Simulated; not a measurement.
Question: The mean radii <r> (bohr) of the occupied orbitals of an atom or ion are listed with their occupations. All-electron calculation, scalar-relativistic Kohn-Sham, PBE, spin-unpolarised, spherical densities, finite nucleus; Fermi nuclear charge, rms radius of each element as measured or else 0.836 A^(1/3) + 0.57 fm. Program: a radial shooting solver on a logarithmic mesh with Libxc functionals.

| orbital | occ. | <r> |
|---|---|---|
| 1s | 2 | 0.01181 |
| 2s | 2 | 0.04949 |
| 2p | 6 | 0.04748 |
| 3s | 2 | 0.1279 |
| 3p | 6 | 0.1343 |
| 3d | 10 | 0.1227 |
| 4s | 2 | 0.2720 |
| 4p | 6 | 0.2956 |
| 4d | 10 | 0.3027 |
| 4f | 14 | 0.2875 |
| 5s | 2 | 0.5109 |

Name the element and its charge.

Answer: Z = 101, mendelevium, charge +39: Md39+ in [Kr] 4d10 4f14 5s2. The 1s radius gives Z: for a bare nucleus <r> = (2 gamma + 1)/(2Z) with gamma = sqrt(1 - (Z/c)^2), 0.01164 bohr for Z = 101, and screening makes it slightly larger (0.01181 here). The occupations add up to 62, and the charge is Z minus that.

Timing: the calculation behind this took 0.13 s of wall time on one thread (processor not recorded).
